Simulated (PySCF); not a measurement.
Cl3La, charge +1, doublet, geometry from GFN2-xTB (such geometries of metal compounds can be far from the true shape) (the multiplicity is a formal guess) (core potentials on La).

Here is a job for PySCF.
```python
from pyscf import gto, scf, dft

mol = gto.M(
    atom='''
La    0.10762410   -0.30028343   -0.77085064
Cl   -1.96582434   -0.74394322    0.61833748
Cl    0.20323583    2.01903605    0.45396833
Cl    1.40173124   -0.26826016    1.51231102
''',
    basis='def2-svp',
    ecp={'La': 'def2-svp'},
    charge=1,
    spin=1,
    verbose=4,
)

mf = dft.UKS(mol)
mf.xc = 'pbe'
mf.kernel()
```

**Question.** What is the computed <S^2> (PBE/def2-SVP (PySCF))?

**Answer.** 0.753

**Question.** What is the computed nuclear repulsion energy (PBE/def2-SVP)?

**Answer.** 256.2228 Eh

**Question.** Predict the number of basis functions from PBE/def2-SVP.

**Answer.** 86

**Question.** Estimate the Mulliken (on the basis functions themselves) charges in atom order that PBE/def2-SVP returns for this input.

**Answer.** La1 1.08, Cl2 -0.11, Cl3 0.01, Cl4 0.01

**Question.** Give the HOMO energy at the level PBE/def2-SVP.

**Answer.** -11.74 eV

**Question.** Give the total energy at the level PBE/def2-SVP.

**Answer.** -1411.104000 Ha

These values belong to the state on which the SCF converged, which isn't shown to be the lowest.
